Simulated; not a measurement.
The input (input.yaml):

```yaml
crystal:
  periodic: [false, false, false]
  atoms:
    - { symbol: Ge, position_ang: [0.0, 0.0, 0.0] }
    - { symbol: H, position_ang: [0.9237, 0.0, 1.4863] }
    - { symbol: O, position_ang: [1.9022, 0.0, 0.5126] }
    - { symbol: H, position_ang: [2.2186, -0.9521, 0.3959] }
    - { symbol: O, position_ang: [-0.8337, 1.4443, -0.5894] }
    - { symbol: H, position_ang: [-1.7915, 1.2136, -0.8118] }
    - { symbol: O, position_ang: [-0.8337, -1.4443, -0.5894] }
    - { symbol: H, position_ang: [-1.2883, -1.91, 0.183] }
basis:
  gaussian: { orbitals: def2-SVP }
hamiltonian:
  xc: pbe
relax:
  f_tol: 0.15
  max_steps: 25
  restrain:
    - { distance: [1, 2], at: 2.21, k: 30.0 }
    - { distance: [0, 1], at: 1.55, k: 30.0 }
    - { distance: [0, 2], at: 1.77, k: 30.0 }
```

Run as:

```bash
$ dft run input.yaml --threads 2 --pin off --max-ram 3072MiB --backend cpu --events-out ev --progress --plain --runs-dir out
```

Hardware: 2 threads of Intel(R) Xeon(R) 6975P-C (Granite Rapids), with other jobs on the host.

Roughly how long does this run take, and how much memory?

14 s, with a peak of 0.14 GiB, for 21 ionic steps.
